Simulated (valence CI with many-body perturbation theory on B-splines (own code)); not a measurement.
# E1 transitions of Es¹⁷⁺

Calculated by configuration interaction combined with many-body perturbation theory (CI+MBPT): four valence electrons over a frozen Dirac-Fock core [Xe] 4f14 5d10, a basis of 7 s, 7 p, 7 d, 7 f, 4 g, 2 h functions for each j, with the one-electron correlation potential Σ1 (screened to all orders), the two-electron term Σ2, the three-electron term Σ3, Breit, model QED; selected single and double excitations, second order for the rest, scaled by the run's own slope (own B-spline code, finite nucleus).

No measured spectrum was set against this ion. As an estimate, terms of the open shell hold to a few per cent of their energy, and close levels can change places; configurations with another count of f electrons can be misplaced by thousands of cm⁻¹.

Lines 101 to 150 of 474 in falling wavelength, among levels below 491810 cm⁻¹, chosen from the strongest by gf and those to the six lowest levels. Wavelengths and rates use the calculated energies, so an error of 2000 cm⁻¹ moves a line at 43.25 nm by 0.86 % and its rate by three times that or more. Electric multipoles are in the length gauge, E1 and E2 with the static RPA response of the core. Weak lines are less certain than strong ones. Lines between different terms over intervals too small for the method are left out, as are lines whose strength nearly cancels. Where a level lies close to another of its J and parity, the split of strength between their lines is uncertain. The highest levels of a list are the least certain.

Levels are named by their leading jj configuration (3d3/2^4 stands for four electrons in 3d with j = 3/2), which in mixed levels can hold well under half, so a name can repeat and another be missing. Letters in brackets count levels of one name in rising energy.

```tsv
λ vac (nm)	Upper	Lower	A (s⁻¹)	log gf	Branch %
43.25	(5f5/2^2 5f7/2 6p1/2) J=6 [b]	(5f5/2^2 5f7/2 6s) J=5 [c]	1.21e+08	-1.36	2.1
43.22	(5f5/2^3 6p1/2) J=4	(5f5/2^2 5f7/2 6s) J=5 [a]	4.07e+08	-0.99	8.9
43.13	(5f7/2^2 6s 6p1/2) J=7 [a]	(5f5/2 5f7/2 6s^2) J=6	1.92e+09	-0.09	99.3
43.08	(5f5/2^2 5f7/2 6s) J=5 [c]	(5f5/2 5f7/2 6s^2) J=4	1.05e+08	-1.49	16.3
43.07	(5f5/2^3 6p1/2) J=5	(5f5/2^2 6s 6p1/2) J=4 [a]	1.44e+08	-1.36	2.1
43.04	(5f5/2^2 5f7/2 6p1/2) J=7	(5f5/2 5f7/2 6s 6p1/2) J=6 [a]	9.31e+07	-1.41	1.4
42.84	(5f5/2 5f7/2 6s 6p3/2) J=3 [c]	(5f5/2 6s^2 6p3/2) J=3	2.12e+08	-1.39	1.2
42.83	(5f5/2 5f7/2^2 6s) J=4 [a]	(5f5/2 5f7/2 6s^2) J=3	4.69e+08	-0.94	70.9
42.80	(5f5/2 5f7/2 6s 6p3/2) J=4 [d]	(5f5/2 6s^2 6p3/2) J=3	2.26e+08	-1.25	0.9
42.76	(5f5/2^2 5f7/2^2) J=2 [a]	(5f5/2 5f7/2 6s 6p1/2) J=2 [a]	2.30e+08	-1.50	4.7
42.74	(5f5/2 5f7/2^2 6s) J=5 [e]	(5f7/2^2 6s^2) J=4	2.64e+08	-1.10	39.2
42.72	(5f5/2^2 5f7/2 6s) J=1 [a]	(5f5/2^2 6s^2) J=2	5.78e+08	-1.32	89.7
42.72	(5f7/2^2 6s 6p1/2) J=3 [b]	(5f7/2^2 6s^2) J=2	2.41e+08	-1.34	15.1
42.66	(5f5/2^2 5f7/2 6p1/2) J=7	(5f5/2^2 5f7/2 6s) J=6 [c]	3.12e+08	-0.89	4.8
42.65	(5f5/2 5f7/2 6s 6p1/2) J=6 [d]	(5f7/2^2 6s^2) J=6	3.76e+08	-0.87	23.9
42.63	(5f5/2 5f7/2^2 6s) J=5 [f]	(5f7/2^2 6s^2) J=4	1.82e+08	-1.26	21.9
42.61	(5f5/2^3 5f7/2) J=4 [a]	(5f5/2^2 5f7/2 6s) J=5 [a]	1.42e+08	-1.46	4.0
42.57	(5f5/2^2 5f7/2 6s) J=2 [c]	(5f5/2^2 6s^2) J=2	5.77e+08	-1.11	84.5
42.57	(5f5/2^2 5f7/2 6p1/2) J=6 [b]	(5f5/2^2 5f7/2 6s) J=7 [a]	8.07e+07	-1.55	1.4
42.55	(5f5/2^2 5f7/2 6p1/2) J=4	(5f5/2^2 5f7/2 6s) J=3 [c]	1.31e+08	-1.50	2.3
42.53	(5f5/2^3 5f7/2) J=3 [b]	(5f5/2^2 5f7/2 6s) J=3 [a]	2.51e+08	-1.32	21.9
42.45	(5f5/2^2 5f7/2 6s) J=4 [d]	(5f5/2 5f7/2 6s^2) J=3	3.46e+07	-2.08	7.0
42.45	(5f5/2 5f7/2 6s 6p1/2) J=2 [d]	(5f5/2 5f7/2 6s^2) J=2	9.33e+08	-0.90	34.1
42.36	(5f5/2 5f7/2^2 6s) J=1 [a]	(5f5/2^2 6s^2) J=0	4.82e+08	-1.41	54.1
42.32	(5f5/2^2 5f7/2 6s) J=5 [c]	(5f5/2 5f7/2 6s^2) J=5	3.69e+08	-0.96	57.3
42.32	(5f5/2^2 5f7/2 6s) J=3 [e]	(5f5/2 5f7/2 6s^2) J=4	3.53e+08	-1.18	68.0
42.30	(5f5/2^2 5f7/2 6p1/2) J=6 [a]	(5f5/2 5f7/2^2 6s) J=7 [a]	1.37e+08	-1.32	2.0
42.29	(5f5/2^2 5f7/2 6s) J=3 [b]	(5f5/2^2 6s^2) J=2	1.02e+09	-0.72	93.4
42.27	(5f5/2 5f7/2^2 6s) J=2 [b]	(5f5/2 6s^2 6p1/2) J=2	4.75e+08	-1.20	28.6
42.24	(5f5/2 5f7/2 6s 6p1/2) J=4 [b]	(5f5/2 5f7/2 6s^2) J=3	1.26e+08	-1.52	7.6
42.20	(5f5/2^3 5f7/2) J=4 [b]	(5f5/2^2 6s 6p1/2) J=4 [b]	1.34e+08	-1.49	11.2
42.19	(5f7/2 6s 6p1/2^2) J=4	(5f7/2 6s^2 6p1/2) J=4	9.25e+08	-0.65	45.4
42.18	(5f5/2^2 5f7/2 6p1/2) J=5 [c]	(5f5/2 5f7/2 6s 6p1/2) J=4 [a]	2.13e+08	-1.20	3.6
42.16	(5f5/2^2 5f7/2 6p1/2) J=4	(5f5/2^2 5f7/2 6s) J=3 [b]	3.61e+08	-1.06	6.3
42.13	(5f5/2 5f7/2^2 6s) J=3 [a]	(5f5/2 5f7/2 6s^2) J=3	3.51e+08	-1.18	51.2
42.09	(5f5/2^2 5f7/2^2) J=4 [b]	(5f5/2 5f7/2^2 6s) J=5 [a]	2.21e+08	-1.28	8.7
42.01	(5f5/2^2 5f7/2^2) J=7	(5f5/2^2 5f7/2 6s) J=6 [b]	2.18e+08	-1.06	32.7
42.01	(5f5/2^2 6s 6p1/2) J=3	(5f5/2^2 6s^2) J=4	2.43e+09	-0.35	96.8
41.98	(5f5/2^2 5f7/2 6s) J=3 [f]	(5f7/2^2 6s^2) J=4	4.65e+08	-1.07	27.7
41.97	(5f5/2 5f7/2 6s 6p1/2) J=2 [c]	(5f5/2 5f7/2 6s^2) J=3	9.21e+08	-0.92	60.9
41.96	(5f5/2 5f7/2^2 6s) J=4 [a]	(5f5/2 6s^2 6p1/2) J=3	1.20e+08	-1.55	18.1
41.96	(5f5/2 5f7/2^2 6s) J=5 [b]	(5f5/2 5f7/2 6s^2) J=5	7.60e+07	-1.66	57.4
41.95	(5f5/2^2 5f7/2 6s) J=5 [b]	(5f5/2^2 6s^2) J=4	4.07e+07	-1.93	29.3
41.95	(5f7/2^2 6s 6p1/2) J=5 [a]	(5f7/2 6s^2 6p1/2) J=4	2.08e+08	-1.22	14.0
41.94	(5f5/2 5f7/2 6s 6p1/2) J=3 [d]	(5f5/2 5f7/2 6s^2) J=2	1.30e+09	-0.62	63.7
41.92	(5f5/2^2 5f7/2 6p1/2) J=5 [a]	(5f5/2^2 5f7/2 6s) J=4 [a]	6.34e+08	-0.74	15.8
41.90	(5f5/2^3 6p1/2) J=5	(5f5/2^3 6s) J=5	1.87e+09	-0.27	27.2
41.88	(5f5/2^2 5f7/2^2) J=2 [a]	(5f5/2^2 5f7/2 6s) J=3 [c]	4.46e+08	-1.23	9.1
41.86	(5f5/2 5f7/2 6s 6p1/2) J=2 [b]	(5f5/2 6s^2 6p1/2) J=3	1.92e+08	-1.60	36.0
41.84	(5f5/2 5f7/2 6s 6p1/2) J=4 [b]	(5f5/2 5f7/2 6s^2) J=4	6.23e+08	-0.83	37.4
```

Problem. How does gf follow from A for the line at 42.30 nm?

Solution. gf = 1.4992 × (2J+1)_upper × A / σ², with σ = 236381 cm⁻¹ and 2J+1 = 13: gf = 0.0479.

Timing: the calculation behind this needed 5.1 min (wall time) on one thread of Intel Xeon at 2.3 GHz. The host was shared with other jobs, which can slow a run.
